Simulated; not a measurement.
Results of a calculation; reference values are marked as such.
The radium ion Ra+, 87 electrons, occupied as [Rn] 6d1 (not the ground configuration).

Code: a radial shooting solver on a logarithmic mesh with Libxc functionals. Model: Dirac Kohn-Sham, PBE, spin-unpolarised, spherical densities, finite nucleus; open shells fill j = l - 1/2 first; Fermi nuclear charge, rms radius 5.7211 fm.

Energy parts (hartree):
| part | energy |
|---|---|
| total | -25038.4688 |
| kinetic | 29959.3644 |
| electron-nucleus | -63992.1724 |
| Hartree | 9435.7833 |
| exchange-correlation | -441.4441 |

Orbitals (lengths in bohr, moments of r in powers of bohr; <r^-3> diverges for s and p1/2; r(max) is where P^2 peaks):
orbital  occ.  eigenvalue (hartree)    r(max)  <r^-3>
1s1/2       2             -3818.426  0.008784       -
2s1/2       2             -701.2127   0.05190       -
2p1/2       2             -675.6775   0.03743       -
2p3/2       4             -562.6748   0.04586   30080
3s1/2       2             -174.0313    0.1462       -
3p1/2       2             -162.3246    0.1357       -
3p3/2       4             -136.6030    0.1525    7319
3d3/2       4             -117.5709    0.1177    1296
3d5/2       6             -112.2361    0.1223    1022
4s1/2       2             -42.80928    0.3265       -
4p1/2       2             -37.58776    0.3229       -
4p3/2       4             -31.04009    0.3561    1879
4d3/2       4             -22.58600    0.3450   308.2
4d5/2       6             -21.36949    0.3548   237.0
4f5/2       6             -10.30464    0.3059   56.30
4f7/2       8             -10.00219    0.3103   52.97
5s1/2       2              -9.02590    0.6901       -
5p1/2       2              -7.08170    0.7143       -
5p3/2       4              -5.64608    0.7868   409.3
5d3/2       4              -2.81732    0.8678   52.67
5d5/2       6              -2.61336    0.8929   39.87
6s1/2       2              -1.44154     1.522       -
6p1/2       2              -0.92939     1.692       -
6p3/2       4              -0.72388     1.901   56.29
6d3/2       1              -0.20719     2.815   2.993
6d5/2       0              -0.19592     2.945   2.175

The highest occupied level is 6d3/2 at -5.638 eV. Summed over all electrons, <r^2> = 74.25 bohr^2, which gives a Langevin (diamagnetic) susceptibility term of -58.8 x 10^-6 cm^3/mol.

Timing: the run behind this took 0.17 s (wall time) on one thread (processor not recorded).
